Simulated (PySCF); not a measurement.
Molecules (atom-mapped SMILES):
1. `[CH2:1]=[C:2]([CH3:3])[Ge@@H:4]([CH3:5])[F:6]`
2. `[F:1][c:2]1[cH:3][cH:4][n:5][n:6][n:7]1`

Couplings at B3LYP/pcJ-1 (pcSseg-1 on atoms past Ar), PySCF 2.14, geometries PBE0-D3(BJ)/def2-SVP, gas phase, one conformer each, non-relativistic.

Question: List the couplings to 19F of 5 Hz or more (2 Hz over four bonds), one row for each set of pairs made equivalent by symmetry, fast rotation or ring inversion, averaged. Isotopes: 13C, 19F, 1H, 15N; all four Ramsey terms are included.

Answer: 
```csv
molecule,pair,bonds,J (Hz)
1,"F6, H(Ge4)",2,40.6
1,"C5, F6",2,7.4
1,"F6, H(C5)",3,5.4
1,"F6, H(C1)",4,3.0
2,"F1, C2",1,-326.5
2,"F1, N7",2,-44.3
2,"F1, C3",2,20.0
2,"F1, N5",4,-15.6
2,"F1, H(C4)",4,12.6
```

One-bond C–F values run tens of Hz too large at this level.

Time and hardware: of two timed runs behind this (inputs of 9 to 15 atoms), the shorter needed 49 s of wall time and the longer 63 s, on one thread of Arm Neoverse V2. The hosts were shared with other jobs, which can slow a run.
